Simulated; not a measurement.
All-electron atom: Pu IV in [Rn] 5f3 6d1.5 7p0.5 (fractional occupations, a model configuration). All-electron calculation, Dirac Kohn-Sham, LDA (Slater exchange, Perdew-Wang correlation), spin-unpolarised, spherical densities, finite nucleus; open shells are shared between the two j in proportion to 2j + 1; Fermi nuclear charge, rms radius 5.8948 fm. Program: a radial shooting solver on a logarithmic mesh with Libxc functionals.

Unscreened Slater integrals over Kohn-Sham orbitals (eV). Large and small components are both included.

| integral | value |
|---|---|
| F0(7p3/2,7p3/2) | 6.4085 |
| F2(7p3/2,7p3/2) | 3.5619 |
| F0(7p3/2,7p1/2) | 6.7117 |
| G2(7p3/2,7p1/2) | 3.5203 |
| F0(7p3/2,6d5/2) | 7.4952 |
| F2(7p3/2,6d5/2) | 3.0552 |
| G1(7p3/2,6d5/2) | 1.4502 |
| G3(7p3/2,6d5/2) | 1.2224 |
| F0(7p3/2,6d3/2) | 7.5466 |
| F2(7p3/2,6d3/2) | 2.9749 |
| G1(7p3/2,6d3/2) | 1.2736 |
| G3(7p3/2,6d3/2) | 1.1115 |
| F0(7p1/2,7p1/2) | 7.0950 |
| F0(7p1/2,6d5/2) | 8.1210 |
| G3(7p1/2,6d5/2) | 1.8451 |
| F0(7p1/2,6d3/2) | 8.1860 |
| G1(7p1/2,6d3/2) | 2.1857 |
| F0(6d5/2,6d5/2) | 10.506 |
| F2(6d5/2,6d5/2) | 5.6948 |
| F4(6d5/2,6d5/2) | 3.8530 |
| F0(6d5/2,6d3/2) | 10.687 |
| F2(6d5/2,6d3/2) | 5.7821 |
| G2(6d5/2,6d3/2) | 5.7689 |
| G4(6d5/2,6d3/2) | 3.9037 |
| F0(6d3/2,6d3/2) | 10.881 |
| F2(6d3/2,6d3/2) | 5.8916 |

Run time: the calculation behind this needed 0.25 s of wall time on one thread (processor not recorded).
